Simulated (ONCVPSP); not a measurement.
## Building the ONCV potential for hafnium (LDA (Perdew-Zunger), scalar-relativistic).

ONCVPSP 4.0.1 input, shortened (lines: element, Z, core and valence counts, functional; n l f; lmax; l rc ep ncon nbas qcut; lloc lpopt rc5 dvloc0; l nproj debl; icmod fcfact rcfact), LDA (Perdew-Zunger), scalar-relativistic:

```
  Hf 72.00   11    3        3      upf
    1    0    2.00
    2    0    2.00
    2    1    6.00
    3    0    2.00
    3    1    6.00
    3    2   10.00
    4    0    2.00
    4    1    6.00
    4    2   10.00
    5    0    2.00
    5    1    6.00
    4    3   14.00
    5    2    2.00
    6    0    2.00
    3
    0    2.35    0.00    4    7    3.00
    1    2.20    0.17    4    8    4.40
    2    2.80    0.00    5    9    6.20
    3    1.05    0.00    4    9   19.80
    4    5    0.75    0.00
    0    2    3.30
    1    2    2.90
    2    2    3.00
    3    2    2.30
    3    2.00    1.15
```

**Question.** Is a potential produced?

**Answer.** No. ONCVPSP 4.0.1 stopped with "optimize: ERROR ps0norm > uunorm, code will stop": the continuity conditions at rc already need more norm inside rc than the all-electron wave has, so norm conservation cannot be met. It happened in the p channel.

Timing: the ONCVPSP run behind this lasted 0.81 s of wall time on one thread (processor not recorded).
